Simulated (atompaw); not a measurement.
Varying the PAW (atompaw) potential for Al (Z = 13)

Base potential:

```
Element                 : Al (Z = 13)
Generator               : atompaw 4.2.0.5
Type                    : PAW
Functional              : LDA (PW92)
Relativity              : scalar-relativistic
Frozen core             : [Ne]
Valence charge          : 3
Reference configuration : 3s1 3p2
Partial waves           : 3s (bound): rc 1.60 bohr; 3s channel at 0.45 Ry: rc 2.25 bohr; 3p (bound): rc 2.25 bohr; 3p channel at 0.3 Ry: rc 2.25 bohr; 3d channel at 0.45 Ry: rc 2.25 bohr
Local potential         : troulliermartins scheme with l = 3 at 0 Ry, radius 1.90 bohr
Core correction         : smooth core density matched at 1.20 bohr
Augmentation charge     : besselshape compensation charge, radius 2.10 bohr; PAW radius 2.25 bohr; waves and projectors: custom rrkj gramschmidtortho
```

All-electron outer shells of the reference configuration (LDA (PW92), scalar-relativistic, ld1.x):

```csv
shell,level (eV),outermost node (bohr),outermost maximum (bohr)
2s,-109.29,0.17,0.50
2p,-71.49,–,0.43
3s,-8.66,0.80,2.03
3p,-3.41,0.81,2.55
```

Cutoffs, loose and tight: the cutoffs (Ry, on a coarse ladder) from which the occupation-weighted sum of valence levels, in a spherical-Bessel basis at the reference potential, stays within 10 and 1 mRy of its value at 400 Ry. They see the waves, projectors and local potential, not the compensation charge or the core. A dash means not determined.

| change | outcome | cutoff, loose | cutoff, tight | bound ghosts |
| --- | --- | --- | --- | --- |
| base | generated | 8 Ry | 15 Ry | none |
| local potential troulliermartins scheme with l = 3 at 0 Ry, radius 2.20 bohr | generated | 8 Ry | 15 Ry | none |
| core correction smooth core density matched at 1.18 bohr | generated | 8 Ry | 15 Ry | none |
| wave 3d channel at 0.45 Ry: rc 2.25 bohr becomes 3d channel at 0.45 Ry: rc 1.54 bohr | generated | 8 Ry | 15 Ry | none |
| augmentation besselshape compensation charge, radius 0.94 bohr; PAW radius 2.25 bohr; waves and projectors: custom rrkj gramschmidtortho | generated | 8 Ry | 15 Ry | none |
| added wave 3d channel at 2.3 Ry: rc 2.25 bohr | generated | 8 Ry | 15 Ry | none |
| augmentation besselshape compensation charge, radius 2.10 bohr; PAW radius 2.25 bohr; waves and projectors: custom polynom vanderbiltortho | generated | 6 Ry | 18 Ry | none |

What comes out with this change to the base: all radii scaled by about 0.75 (s 1.20, p 1.68, d 1.68 bohr); local potential troulliermartins scheme with l = 3 at 0 Ry, radius 1.42 bohr; augmentation besselshape compensation charge, radius 1.58 bohr; PAW radius 1.68 bohr; waves and projectors: custom rrkj gramschmidtortho; core correction smooth core density matched at 0.90 bohr?

outcome: failed: atompaw: The overlap operator has at least one negative eigenvalue!. Cause: the overlap operator built from these waves and projectors is not positive definite.

What comes out with this change to the base: augmentation besselshape compensation charge, radius 2.10 bohr; PAW radius 2.25 bohr; waves and projectors: custom polynom2 7 10 vanderbiltortho?

outcome: generated; cutoff, loose: 8 Ry; cutoff, tight: 18 Ry; bound ghosts: none.

What comes out with this change to the base: reference 3s2 3p0.5; added wave 3d channel at 2.8 Ry: rc 2.25 bohr?

outcome: generated; cutoff, loose: 12 Ry; cutoff, tight: 18 Ry; bound ghosts: none.

Time and hardware: 10 timed runs behind this (1 unconverged or failed) lasted 0.54 to 1.4 s of wall time each (median 1.2 s), on one thread (processor not recorded).
